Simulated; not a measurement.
The curium ion Cm73+, configuration [Ar] 3d5.

Calculated with a radial shooting solver on a logarithmic mesh with Libxc functionals: scalar-relativistic Kohn-Sham, LB94 model potential, spin-polarised, spherical densities, finite nucleus; open shells are filled with parallel spins first (spin-orbit coupling, left out, can overturn this in heavy ions); Fermi nuclear charge, rms radius 5.8153 fm.

Energy parts (eV):
| part | energy |
|---|---|
| kinetic | 852151.96 |
| electron-nucleus | -1611236.32 |
| Hartree | 78461.76 |
(The LB94 potential has no energy functional, so no total or exchange-correlation energy is given.)

Orbitals (lengths in bohr, moments of r in powers of bohr; r(max) is where P^2 peaks):
| orbital | occ. | eigenvalue (eV) | <r^2> | r(max) |
|---|---|---|---|---|
| 1s up | 1 | -134867.0 | 0.0002310 | 0.007502 |
| 1s down | 1 | -134868.0 | 0.0002310 | 0.007502 |
| 2s up | 1 | -30219.01 | 0.003399 | 0.04505 |
| 2s down | 1 | -30218.25 | 0.003394 | 0.04505 |
| 2p up | 3 | -25770.37 | 0.003096 | 0.03894 |
| 2p down | 3 | -25769.78 | 0.003090 | 0.03893 |
| 3s up | 1 | -11450.09 | 0.02045 | 0.1254 |
| 3s down | 1 | -11409.27 | 0.02050 | 0.1255 |
| 3p up | 3 | -10196.67 | 0.02174 | 0.1281 |
| 3p down | 3 | -10157.37 | 0.02180 | 0.1282 |
| 3d up | 5 | -9293.574 | 0.01756 | 0.1035 |
| 3d down | 0 | -9254.748 | 0.01758 | 0.1034 |

The highest occupied level is 3d up at -9293.6 eV. Summed over all electrons, <r^2> = 0.2851 bohr^2, which gives a Langevin (diamagnetic) susceptibility term of -0.226 x 10^-6 cm^3/mol. For comparison, the ionisation energy in NIST's Atomic Spectra Database is 9180 eV (theoretical). In exact Kohn-Sham theory the highest level is minus the ionisation energy, but local and semilocal functionals leave it too shallow, through self-interaction and a potential that decays too fast; potentials with the right tail come closer. The density falls to 0.001 e/bohr^3 at r = 0.46 bohr. The electron density at the nucleus is 9.596e+06 e/bohr^3 (large components only). The spin density at the nucleus is -36.4 e/bohr^3 (1s 75.6, 2s -659.2, 3s 547.2).

Run time: the run behind this took 0.12 s of wall time on one thread (processor not recorded).
